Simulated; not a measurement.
Worked example: B(CH3)2F + C2H5Se → B(CH2)(CH3)F + C2H6Se

Species: B(CH3)2F, singlet; C2H5Se `CC[Se]`, doublet; B(CH2)(CH3)F, doublet; C2H6Se `CC[SeH]`, singlet. A radical takes H: the energy is the difference in strength between the C–H bond broken and the Se–H bond made.

Shapes, held fixed at every level: PBE0-D4/def2-TZVP. Flexible molecules stand in one conformer, not always the lowest. Programs: an electronic-structure code. The zero-point and thermal change to 298 K, harmonic and unscaled (PBE0-D4/def2-TZVP), is -8.8 kJ/mol.

At CCSD(T)/def2-TZVPP; 1 Eh = 2625.50 kJ/mol:

```
     species   energy (Eh)
    B(CH3)2F   -204.281107
      C2H5Se  -2479.162097
B(CH2)(CH3)F   -203.617563
      C2H6Se  -2479.793782
```

Problem. Work out ΔH(298 K) of the reaction at this level.

Solution. 
1. Products less reactants: (-203.617563) + (-2479.793782) − [(-204.281107) + (-2479.162097)] = 0.031859 Eh = +83.6 kJ/mol.
2. With the thermal change: +83.6 + (-8.8) = +74.8 kJ/mol.

Other levels give +66.7 (r2SCAN-D4/def2-TZVPP) to +82.0 kJ/mol (wB97M-V/def2-TZVPP). No measured value is set beside it here. Open shells run unrestricted. Relativity is left out for Se. Outer-core shells of Se are correlated in most correlated rows, in sets that cover them unevenly.

Timing: 20 timed runs behind this (inputs of 8 to 10 atoms) needed 1.8 s to 2.3 min of wall time each (median 18 s), on 2 to 4 threads of Arm Neoverse V2 (where recorded). Of these: r2SCAN-D4/def2-TZVPP single point (4 runs), 2.6 to 20 s each; CCSD(T)/def2-TZVPP single point (4 runs), 42 s to 2.3 min each. Each time covers all that its run computed. Some hosts were shared, and the program was a development build.
